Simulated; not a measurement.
Species: Ts. Configuration: [Rn] 5f14 6d10 7s1.5 7p5 7d0.5 (fractional occupations, a model configuration). Calculated with a radial shooting solver on a logarithmic mesh with Libxc functionals: scalar-relativistic Kohn-Sham, r2SCAN, spin-polarised, spherical densities, finite nucleus; open shells are filled with parallel spins first (spin-orbit coupling, left out, can overturn this in heavy ions); meta-GGA in the generalised Kohn-Sham scheme; Fermi nuclear charge, rms radius 6.13 fm (estimated from 0.836 A^(1/3) + 0.57 fm).

Radial electron density D(r) = 4 pi r^2 rho(r):

| r (bohr) | D(r) (e/bohr) | spin D(r) |
|---|---|---|
| 0.002251 | 159.0 | 0.00461 |
| 0.002706 | 172.9 | 0.00466 |
| 0.003253 | 183.8 | 0.00450 |
| 0.00391 | 190.5 | 0.00413 |
| 0.0047 | 191.8 | 0.00359 |
| 0.005649 | 187.4 | 0.00301 |
| 0.006791 | 178.3 | 0.00265 |
| 0.008162 | 167.0 | 0.00290 |
| 0.009811 | 157.8 | 0.00421 |
| 0.01179 | 156.1 | 0.00687 |
| 0.01418 | 166.0 | 0.0108 |
| 0.01704 | 188.4 | 0.0149 |
| 0.02048 | 217.7 | 0.0174 |
| 0.02462 | 242.2 | 0.0158 |
| 0.02959 | 249.3 | 0.00928 |
| 0.03557 | 234.6 | 0.000410 |
| 0.04276 | 209.2 | -0.00407 |
| 0.05139 | 196.2 | 0.00239 |
| 0.06178 | 210.9 | 0.0176 |
| 0.07426 | 240.2 | 0.0269 |
| 0.08926 | 248.6 | 0.0176 |
| 0.1073 | 218.7 | 0.00181 |
| 0.129 | 180.2 | 0.00934 |
| 0.1538 | 174.9 | 0.0368 |
| 0.1848 | 194.6 | 0.0400 |
| 0.2222 | 188.1 | 0.00855 |
| 0.2671 | 139.0 | 0.0158 |
| 0.321 | 92.78 | 0.0757 |
| 0.3859 | 83.11 | 0.0739 |
| 0.4638 | 86.80 | 0.00363 |
| 0.5575 | 74.80 | 0.0412 |
| 0.6702 | 53.30 | 0.178 |
| 0.8056 | 37.60 | 0.177 |
| 0.9683 | 28.45 | 0.0303 |
| 1.164 | 20.85 | 0.0349 |
| 1.399 | 13.89 | 0.333 |
| 1.682 | 8.801 | 0.703 |
| 2.021 | 5.702 | 0.856 |
| 2.43 | 3.764 | 0.733 |
| 2.921 | 2.330 | 0.472 |
| 3.511 | 1.235 | 0.231 |
| 4.22 | 0.5240 | 0.0876 |
| 5.072 | 0.1738 | 0.0311 |
| 6.097 | 0.05339 | 0.0199 |
| 7.329 | 0.02805 | 0.0227 |
| 8.809 | 0.02875 | 0.0282 |
| 10.59 | 0.03313 | 0.0331 |
| 12.73 | 0.03531 | 0.0353 |
| 15.3 | 0.03187 | 0.0319 |
| 18.39 | 0.02203 | 0.0220 |
| 22.1 | 0.01036 | 0.0104 |
| 26.57 | 0.003020 | 0.00302 |
| 31.94 | 0.0005252 | 0.000525 |

D(r) has 6 maxima, at r = 0.00448, 0.0287, 0.0851, 0.199, 0.453, 12.6 bohr, and minima at 0.0112, 0.0514, 0.144, 0.371, 7.81 bohr, inside which lie 1.76, 10.41, 30.25, 62.68, 116.58 electrons.

The run behind this took 0.48 s of wall time on one thread (processor not recorded).
